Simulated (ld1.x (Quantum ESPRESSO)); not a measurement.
## Debugging a pseudopotential input (Pu (Z = 94), ld1.x (Quantum ESPRESSO) 7.5)

Command:

```bash
ld1.x < Pu.in > Pu.out
```

Input:

```
&input
   title='Pu', zed=94., rel=1, dft='PZ', iswitch=3, dx=0.1,
   config='[Rn] 5f5 6d1 7s2 7p0',
   nld=4, rlderiv=4.55, eminld=-4.0, emaxld=5.0, deld=0.02
 /
 &inputp
   pseudotype=2, tm=.true., lloc=0,
   nlcc=.false.,
   file_pseudopw='Pu.UPF', file_wfcaegen='ae.wfc', file_wfcncgen='nc.wfc', file_beta='beta', file_chi='chi'
 /
4
6P  2  1   6.00   0.00  2.55  2.55  0.0
6D  3  2   1.00   0.00  4.20  4.20  0.0
5F  4  3   5.00   0.00  1.50  1.50  0.0
7S  1  0   2.00   0.00  2.75  2.75  0.0
 &test
   configts(1)='5f5 6p6 6d1 7s2 7p0'
 /
```

This is an input that runs to its end, with one change: mesh step dx=0.1.

How does the run end?

The program runs through. The occupied levels of the test differ from the all-electron ones by at most 0.00028 Ry (unchanged input: 0.00001 Ry).

```

       Warning: n=4, l=3 expected 0 nodes, found 1
       Setting wfc to zero for this iteration
       (This warning will only be printed once per wavefunction)

     Computing logarithmic derivative in   4.51748
     Computing the partial wave expansion
       no projector for channel:   0
     R is outside the sphere for l=    1 j= 0.00
     R is outside the sphere for l=    2 j= 0.00
     R is outside the sphere for l=    3 j= 0.00

     ---------------------- Testing the pseudopotential ----------------------

     Pu
     scalar relativistic calculation

     atomic number is 94.00   valence charge is 14.00
     dft =PZ   lsd =0 sic =0 latt =0  beta=0.20 tr2=1.0E-14
     mesh = 163 r(mesh) = 105.28861 xmin = -7.00 dx = 0.10000

     n l     nl             e AE (Ry)        e PS (Ry)    De AE-PS (Ry)
     4 3     5F   1( 5.00)       -0.38483       -0.38470       -0.00013
     2 1     6P   1( 6.00)       -1.82627       -1.82655        0.00028
     3 2     6D   1( 1.00)       -0.17212       -0.17210       -0.00002
     1 0     7S   1( 2.00)       -0.33532       -0.33507       -0.00025
     3 1     7P   1( 0.00)       -0.08825       -0.07284       -0.01540  !

     eps = 6.2E-16  iter = 23

     Etot =  -59113.512431 Ry,  -29556.756216 Ha, -804280.309561 eV
     Etotps =  -102.028473 Ry,     -51.014237 Ha,   -1388.168098 eV

     Ekin =      76.432322 Ry,      38.216161 Ha,    1039.914719 eV
     Encl =    -165.556192 Ry,     -82.778096 Ha,   -2252.506743 eV
     Ehrt =      92.146064 Ry,      46.073032 Ha,    1253.711069 eV
     Ecxc =     -12.441613 Ry,      -6.220807 Ha,    -169.276771 eV
     Epseu=     -92.609054 Ry,     -46.304527 Ha,   -1260.010372 eV

     ---------------------- End of pseudopotential test ----------------------
```

Of two timed runs behind this, the shorter took 0.18 s of wall time and the longer 4.1 s, on one thread (processor not recorded).
